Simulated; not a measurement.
The same group exchange along the group O, S, Te.

Isolated molecules relaxed with PBE0-D4/def2-TZVP; ΔE leaves out vibrations. CCSD(T)/CBS is the MP2 limit (def2-TZVPP, def2-QZVPP) plus CCSD(T) − MP2 in def2-TZVPP, frozen cores. This one scheme is used for every species. Functionals use def2-TZVPP. Elements past krypton have def2 core potentials. For Te outer-core shells are correlated without core-valence functions, which leaves a few kJ/mol of doubt a bond. Each species was taken in one conformer, which may not be the lowest.

```csv
reaction,CCSD(T)/CBS(def2) (eV)
`OC[SiH2][SiH3]` + CH₃NH₂ → `N[SiH2][SiH3]` + `CCO`,?
`[SiH3][SiH2]CS` + CH₃NH₂ → `N[SiH2][SiH3]` + `CCS`,-0.93
`[SiH3][SiH2]C[TeH]` + CH₃NH₂ → `N[SiH2][SiH3]` + `CC[TeH]`,-0.75
```

Task: Fill in the missing values. (Best estimate.)

Result: The calculation gave: `OC[SiH2][SiH3]` + CH₃NH₂ → `N[SiH2][SiH3]` + `CCO`: -1.17 eV.

Largest T1 diagnostic: 0.012, for `OC[SiH2][SiH3]`.

Wall-clock times of runs on species here: PBE0-D4/def2-TZVP vibrational analysis (4 runs), 25 s to 2 min each. They ran on 2 to 4 threads of Intel Xeon Platinum 8259CL (where recorded). Some shared hosts; development build.
